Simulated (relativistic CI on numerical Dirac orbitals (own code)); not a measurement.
# Electric-dipole lines of Og CXVI

Method of calculation: Dirac-Coulomb-Breit CI, separate exchange-only KLI orbitals for each configuration, a model potential for QED, unscaled Slater integrals (own radial code, finite nucleus).

Configuration list (outside the closed core 1s2): 2s, 2p, 3s, 3p, 3d, 4s, 4p, 4d, 4f, 5s, 5p, 5d, 5f, 5g, 6s, 6p, 6d. Levels of other configurations are missing.

```csv
λ vac (Å),Lower,Upper,A (s⁻¹),E lower (Ry),E upper (Ry)
0.2937,2p ²P°1/2 [2],3d ²D3/2 [6],1.27e+16,9.93,3113.09
0.4550,2p ²P°3/2 [3],3d ²D5/2 [8],1.13e+16,1178.33,3181.18
0.7734,2s ²S1/2 [1],2p ²P°3/2 [3],1.88e+15,0.00,1178.33
1.2480,3p ²P°3/2 [7],4d ²D5/2 [14],1.23e+15,3113.12,3843.27
1.2481,3d ²D3/2 [6],4f ²F°5/2 [13],2.54e+15,3113.09,3843.19
1.3493,3d ²D5/2 [8],4f ²F°7/2 [15],2.47e+15,3181.18,3856.53
2.6079,3s ²S1/2 [4],3p ²P°3/2 [7],3.08e+14,2763.69,3113.12
2.6129,3p ²P°1/2 [5],3d ²D3/2 [6],2.27e+14,2764.33,3113.09
2.6794,4p ²P°3/2 [11],5d ²D5/2 [21],2.46e+14,3814.06,4154.17
2.6800,4d ²D3/2 [12],5f ²F°5/2 [20],4.45e+14,3814.10,4154.13
2.8673,4f ²F°5/2 [13],5g ²G7/2 [22],7.71e+14,3843.19,4161.01
2.8679,4d ²D5/2 [14],5f ²F°7/2 [23],4.67e+14,3843.27,4161.02
2.9542,4f ²F°7/2 [15],5g ²G9/2 [24],7.67e+14,3856.53,4165.00
4.9390,5p ²P°3/2 [18],6d ²D5/2 [29],7.09e+13,4139.18,4323.68
6.3584,4p ²P°1/2 [10],4d ²D3/2 [12],6.68e+13,3670.78,3814.10
6.3587,4s ²S1/2 [9],4p ²P°3/2 [11],7.35e+13,3670.75,3814.06
12.731,5p ²P°1/2 [16],5d ²D3/2 [19],2.28e+13,4067.63,4139.21
12.741,5s ²S1/2 [17],5p ²P°3/2 [18],2.35e+13,4067.66,4139.18
22.446,6p ²P°1/2 [25],6d ²D3/2 [28],9.10e+12,4274.44,4315.04
22.471,6s ²S1/2 [26],6p ²P°3/2 [27],9.14e+12,4274.47,4315.02
```

Terms are leading LS components. Brackets give the number of a level in order of energy, since labels repeat. The list gives strong lines, with weight on those to low levels, without lines whose two gauges differ by over a factor of 2.5. Levels whose partners in the same complex of configurations lie outside the list can be far off, and so can their lines. Rates are taken at the computed energies, electric ones in the length gauge.

At this charge energies of transitions that change n are usually good to better than 1 %, and those within a shell (Δn = 0) to a few per cent.

The calculation behind this took 1.2 s on one thread (processor not recorded).
